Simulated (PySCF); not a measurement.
Isomers of C7H8FOP. Method used: PBE0-D3(BJ)/def2-SVP geometry optimisation, gas phase (PySCF). Energies are electronic, without zero-point or thermal terms, for one conformer each. No frequencies were run at this level. Point groups hold within 0.08 Å.

Question: Order them by energy at this level, lowest first, and give relative energies in kJ/mol.
A. `[CH2:1]=[CH:2][c:3]1[c:4]([O:5][CH3:6])[cH:7][pH:8][c:9]1[F:10]` with C1–C2–C3–C4 179°, C3–C4–O5–C6 180°
B. `[CH3:1][P@@H:2](=[O:3])[c:4]1[cH:5][cH:6][c:7]([F:8])[cH:9][cH:10]1` with C1–P2–C4–C5 -124°

Answer: B (0.0), A (237.3).

```json
{"SMILES": "C[P@@H](=O)c1ccc(F)cc1", "E (Eh)": "-786.95086", "E rel (kJ/mol)": "0.0", "dipole (D)": "3.57", "point group": "C1", "A, B, C (MHz)": "3031, 607.0, 531.7"}
{"SMILES": "C=Cc1c(OC)c[pH]c1F", "E (Eh)": "-786.86049", "E rel (kJ/mol)": "237.3", "dipole (D)": "2.62", "point group": "–", "A, B, C (MHz)": "1434, 1052, 612.2"}
```

Q: How do the relative energies change in single points at PBE0/pcSseg-1 (no added dispersion term) on the same geometries?

A: 
```json
{"SMILES": "C[P@@H](=O)c1ccc(F)cc1", "PBE0-D3(BJ)/def2-SVP (kJ/mol)": "0.0", "PBE0/pcSseg-1 (kJ/mol)": "0.0", "shift": "0.0"}
{"SMILES": "C=Cc1c(OC)c[pH]c1F", "PBE0-D3(BJ)/def2-SVP (kJ/mol)": "237.3", "PBE0/pcSseg-1 (kJ/mol)": "249.0", "shift": "+11.7"}
```

Each column counts from its own lowest isomer. The order is unchanged; the largest shift is 11.7 kJ/mol.

Wall time of the runs with 18 atoms in the input: PBE0/pcSseg-1 NMR shielding (2 runs), 47 to 50 s each; PBE0-D3(BJ)/def2-SVP geometry optimisation (2 runs), 2.7 to 3 min each. They ran on one thread of Arm Neoverse V1 or Arm Neoverse V2. Each time covers all that its run computed. The hosts were shared with other jobs, which can slow a run.
